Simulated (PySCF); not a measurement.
Two species compared at the same levels of theory.

First species: C5H9BO2.
Z-matrix (Å and degrees, PBE0-D3(BJ)/def2-SVP geometry), rows numbered from 1:
```
C 
C   1  1.5418
O   2  1.4153  1  104.81
B   3  1.3721  2  108.29  1     8.56
C   4  1.5449  3  123.06  2   176.32
C   5  1.5170  4  118.73  3   -36.52
C   6  1.4848  5   60.64  4   107.73
O   4  1.3684  3  112.60  2    -3.63
H   1  1.1013  2  112.79  3  -129.94
H   1  1.1032  2  112.22  3   108.06
H   2  1.1013  1  112.66  3  -119.46
H   2  1.1033  1  112.25  3   118.61
H   5  1.0940  4  116.41  3   177.52
H   6  1.0933  5  117.13  7   108.90
H   6  1.0934  5  117.59  7  -108.61
H   7  1.0933  5  117.39  6  -108.92
H   7  1.0933  5  117.31  6   108.58
```

Second species: C5H9BO2.
SMILES with atom numbers: `[CH2:1]=[CH:2][CH2:3]/[CH:4]=[CH:5]/[B:6]([OH:7])[OH:8]` (hydrogens: H9, H10 on C1; H11 on C2; H12, H13 on C3; H14 on C4; H15 on C5; H16 on O7; H17 on O8)

Cartesian coordinates in Å at the PBE0-D3(BJ)/def2-SVP level; atoms count from 1:
```xyz
17
C5H9BO2 angstrom
C     -3.0310    0.1673    1.0777
C     -2.3286    0.0882   -0.0521
C     -1.2063   -0.8779   -0.2989
C      0.0906   -0.1880   -0.5972
C      1.2357   -0.3393    0.0845
B      2.5393    0.4390   -0.2794
O      3.6515    0.4364    0.5193
O      2.5858    1.1667   -1.4293
H     -2.8243   -0.4986    1.9221
H     -3.8376    0.8945    1.2014
H     -2.5613    0.7768   -0.8747
H     -1.4707   -1.5056   -1.1723
H     -1.0911   -1.5559    0.5618
H      0.0842    0.5044   -1.4502
H      1.2239   -1.0277    0.9424
H      3.5351   -0.0860    1.3173
H      3.4306    1.6204   -1.5194
```

Levels: B3LYP/def2-SVPD for HOMO energy, LUMO energy, HOMO–LUMO gap and static isotropic polarisability; TDDFT B3LYP/def2-SVPD for lowest singlet excitation; TDA B3LYP/def2-SVPD for lowest triplet excitation (Tamm–Dancoff); ΔSCF B3LYP/def2-SVPD for vertical ionisation energy. Geometries: PBE0-D3(BJ)/def2-SVP. Each species is one conformer at its optimised geometry, gas phase, non-relativistic unless stated. Electronic properties by PySCF.

The conformers computed, where there is a choice (atom-mapped SMILES and torsion angles):
- `[CH2:1]1[CH2:2][O:3][B:4]([CH:5]2[CH2:6][CH2:7]2)[O:8]1`: O3–B4–C5–C6 -37°

The conformers of `C=CC/C=C/B(O)O` aren't listed.

| property | column X | column Y |
| --- | --- | --- |
| HOMO energy | -7.27 eV | -7.73 eV |
| LUMO energy | -0.90 eV | 0.14 eV |
| HOMO–LUMO gap | 6.37 eV | 7.87 eV |
| lowest singlet excitation | 5.62 eV | 6.87 eV |
| lowest triplet excitation (Tamm–Dancoff) | 4.00 eV | 6.74 eV |
| static isotropic polarisability | 87.0 au | 75.5 au |
| vertical ionisation energy | 9.27 eV | 10.18 eV |

(1) Which column belongs to which species?

(2) How does each property change from the first species to the second?

Answers

(1) Column X is the second species and column Y the first. The first has 17 atoms and 60 electrons, the second 17 and 60.

(2) HOMO energy +0.46 eV; LUMO energy -1.04 eV; HOMO–LUMO gap -1.50 eV; lowest singlet excitation -1.25 eV; lowest triplet excitation (Tamm–Dancoff) -2.74 eV; static isotropic polarisability +11.5 au; vertical ionisation energy -0.91 eV.

On the first: The principal polarisabilities are 65.0, 69.3 and 92.0 au; their mean is the isotropic value. No computed singlet falls in the visible range (750 to 380 nm, 1.65 to 3.26 eV); S1 lies 3.61 eV above its blue end.

On the second: The polarisability is 12.89 Å³ as a volume (1 au = 0.148185 Å³), or 1.45 au for each of the 60 electrons. S1 lies 0.75 eV below the HOMO–LUMO gap; its leading configuration is HOMO→LUMO, weight 0.68.

Run times: of two timed runs behind this (TDDFT B3LYP/def2-SVPD; inputs of 17 atoms), the shorter took 2.9 min of wall time and the longer 9 min, on one thread of Arm Neoverse N1 or Arm Neoverse V2. The hosts were shared with other jobs.
